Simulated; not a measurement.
Values are calculated unless marked as measured or tabulated.
Species: Hs IX. Configuration: [Rn] 5f14. Level of theory: scalar-relativistic Kohn-Sham, r2SCAN, spin-polarised, spherical densities, finite nucleus; meta-GGA in the generalised Kohn-Sham scheme; Fermi nuclear charge, rms radius 5.97 fm (estimated from 0.836 A^(1/3) + 0.57 fm) (a radial shooting solver on a logarithmic mesh with Libxc functionals).

Normalised radial functions P(r) = r R(r), r in bohr:

```
   r/bohr * 6p (the largest magnitude, 1.08, reaches the edge; | marks zero)
 0.001097                             *
  0.00169                             *
 0.002582                             |*
 0.003977                             |*
 0.006127                             | *
 0.009362                             |  *
  0.01442                             |    *
  0.02221                             |     *
  0.03394                             |   *
  0.05228                           * |
  0.07989                      *      |
   0.1231                          *  |
   0.1895                             |         *
   0.2896                             | *
   0.4461              *              |
   0.6872                             |  *
     1.05                             |                          *
    1.617                             |                 *
    2.472                             |  *
    3.807                             *
```

6p: eigenvalue -149.23 eV, 4 radial nodes at r = 0.0477, 0.135, 0.303, 0.657 bohr, <r> = 1.22 bohr, 90 % of the charge inside 1.72 bohr.

Time and hardware: the run behind this needed 0.38 s on one thread (processor not recorded).
